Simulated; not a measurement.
Results of a calculation; reference values are marked as such.
Fractional charge and spin in the 7s shell of seaborgium: the spin-up occupation runs from 0 to 1 and the spin-down occupation from 0 to 1; the fullest corner is Sg, [Rn] 5f14 6d(up 2, down 2) 7s(up 1, down 1). Code: a radial shooting solver on a logarithmic mesh with Libxc functionals. Model: scalar-relativistic Kohn-Sham, PBE, spin-polarised, spherical densities, finite nucleus; Fermi nuclear charge, rms radius of each element as measured or else 0.836 A^(1/3) + 0.57 fm. Energy (eV) above the fullest corner. The planes named below are the two flat planes that join the four corners, with an edge along up + down = one added electron.

down \ up       0     0.5      1
0          27.329  17.759  9.948
0.5        17.759  10.133  4.184
1           9.948   4.184  0.000

Corners above the fullest one (they belong to Sg+ and the next ion): (up 1, down 0) 9.948 eV, (up 0, down 1) 9.948 eV, (up 0, down 0) 27.329 eV. With half an added electron in each spin the energy lies 0.185 eV from the planes, and with half an added electron in spin up alone -0.880 eV. The planes are only a guide here: the flat-plane condition holds for ground states with one frontier orbital, while this shell lies below other occupied shells, so the corners above the fullest one are inner-hole states and not the ground states of those ions.

Cost: 6 timed runs behind this took 0.59 to 6.9 s of wall time each (median 0.6 s), on one thread (processor not recorded).
